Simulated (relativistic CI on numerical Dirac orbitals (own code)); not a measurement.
# Lr64+: sensitivity of the levels to the model

Base calculation: Dirac-Coulomb-Breit CI, separate exchange-only KLI orbitals for each configuration, model QED (radiative potential, 1s self-energy scaled to tabulated hydrogen-like ionisation energies), unscaled Slater integrals.

CI space (outside the closed core [Ar] 3d10): 4s²4p⁶4d³, 4s²4p⁶4d²4f, 4s²4p⁵4d⁴, 4s4p⁶4d⁴, 4s4p⁶4d³4f, 4s²4p⁶4d4f5s, 4s²4p⁶4d²5s, 4s²4p⁶4d²5p, 4s²4p⁶4d²5d, 4s²4p⁵4d³5s, 4s²4p⁶4d4f², 4s²4p⁶4f³, 4s4p⁶4d4f³, 4s²4p⁶4f²5s, 4s²4p⁶4f²5p, 4s²4p⁶4d5s², 4s²4p⁶4f5s², 4s4p⁶4d4f5s², 4s²4p⁶5s²5p. Double excitations out of closed p, d and f shells are left out; levels of such configurations are missing from the list, as are those of other unlisted configurations, and high levels can miss mixing partners. These lack a partner that the ground configuration has and come out too high: 4s²4p⁶4d²5d, 4s²4p⁵4d³5s.

Variants: (1) Breit term removed. Shifts of the energy above 4s²4p⁶4d³ ²D3/2, in eV, for the lowest level and the first level of each name with at least 55 % of one term (blank where a level changes its place among those of its configuration and J or its character, or is not in the variant):

```
             Level     Base    Δ(1)
   4s²4p⁶4d³ ²D3/2    0.000   0.000
   4s²4p⁶4d³ ⁴F5/2   99.312  +1.750
   4s²4p⁶4d³ ⁴P1/2  106.279  +1.721
   4s²4p⁶4d³ ⁴F7/2  204.103  +3.550
   4s²4p⁶4d³ ²P1/2  212.144  +3.382
  4s²4p⁶4d³ ²H11/2  214.082  +4.114
   4s²4p⁶4d³ ²F7/2  219.054  +3.710
4s²4p⁶4d²4f ⁴I°9/2  416.294  +3.228
 4s²4p⁵4d⁴ ²K°15/2  481.578  +5.858
```

At this charge energies of transitions that change n are usually good to better than 1 %, and those within a shell (Δn = 0) to a few per cent.

Ionisation energy from the two ground configurations alone: base 4447.16 eV; Breit term removed 4452.03 eV. The NIST ASD value (theoretical) is 4448 eV.

LS names give the leading component of a level, which can be under half, so a name can repeat, a term be missing and a line seem to break the LS rules.

Cost: of two timed runs behind this, the shorter took 2.2 s of wall time and the longer 2.7 s, on one thread of Arm Neoverse N1. The hosts were shared with other jobs, which can slow a run.
